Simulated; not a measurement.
`[NH2][Y]([F])[Cl]` + `CC1=CS1` → `[CH3][Y]([F])[Cl]` + `NC1=CS1` at 700 K and 1 bar (formal exchange of groups at a Y–N bond).

Gas-phase electronic energies from the program, PBE0-D4/def2-TZVP geometries. CBS: MP2 limit from def2 TZ/QZ plus the TZ coupled-cluster correction, frozen cores. def2 core potentials past Kr. For Y outer-core shells are correlated without core-valence functions, which leaves a few kJ/mol of doubt a bond. Each species was taken in one conformer, which may not be the lowest.

```json
{"species": "`[NH2][Y]([F])[Cl]`", "CCSD(T)/CBS energy (Eh)": "-653.94368", "H − E (kJ/mol)": "131.5", "S (J/(mol·K))": "440.1"}
{"species": "`CC1=CS1`", "CCSD(T)/CBS energy (Eh)": "-514.24663", "H − E (kJ/mol)": "208.1", "S (J/(mol·K))": "378.2"}
{"species": "`[CH3][Y]([F])[Cl]`", "CCSD(T)/CBS energy (Eh)": "-637.84701", "H − E (kJ/mol)": "160.0", "S (J/(mol·K))": "487.9"}
{"species": "`NC1=CS1`", "CCSD(T)/CBS energy (Eh)": "-530.28562", "H − E (kJ/mol)": "177.5", "S (J/(mol·K))": "372.8"}
```

H − E and S are ideal-gas, rigid-rotor, harmonic terms from PBE0-D4/def2-TZVP, for one conformer and one mirror image of each species. 1 Eh = 2625.50 kJ/mol, R = 8.31446 J/(mol·K).

**Question.** By hand: ΔE, ΔH, ΔS and ΔG.

**Answer.** ΔE = (-637.84701) + (-530.28562) − (-653.94368) − (-514.24663) = 0.05768 Eh = 151.4 kJ/mol. Δ(H − E) = 160.0 + 177.5 − 131.5 − 208.1 = -2.1, so ΔH = 149.3 kJ/mol. ΔS = 487.9 + 372.8 − 440.1 − 378.2 = 42.4 J/(mol·K). ΔG = 149.3 − 700 × (42.4)/1000 = 119.6 kJ/mol.

**Question.** By hand: the equilibrium constant, and the temperature at which ΔG would vanish if ΔH and ΔS stayed fixed.

**Answer.** log₁₀ K = −ΔG/(RT ln 10) = -8.9. ΔG = 0 at ΔH/ΔS = 3521 K, far beyond where these terms or the molecules hold.

ΔH outweighs TΔS. A doubt of 5 kJ/mol in ΔE shifts log₁₀ K by 0.4 here. Other conformers and mirror images would add mixing entropy, several J/(mol·K) or more a flexible species. Modes under 60 cm⁻¹, often nearly free rotors, make the harmonic entropy too high. These are equilibria of isolated gas molecules and say nothing of rates. Largest T1 diagnostic: 0.013 (customary marks: 0.02 for closed shells, 0.045 for open ones).

Wall times of runs on species here (6 to 8 atoms): PBE0-D4/def2-TZVP relaxation (4 runs), 21 to 49 s each; PBE0-D4/def2-TZVP vibrational analysis (4 runs), 70 to 95 s each. They ran on 2 threads of various AMD EPYC and Arm Neoverse processors (where recorded). Some hosts were shared, and the program was a development build.
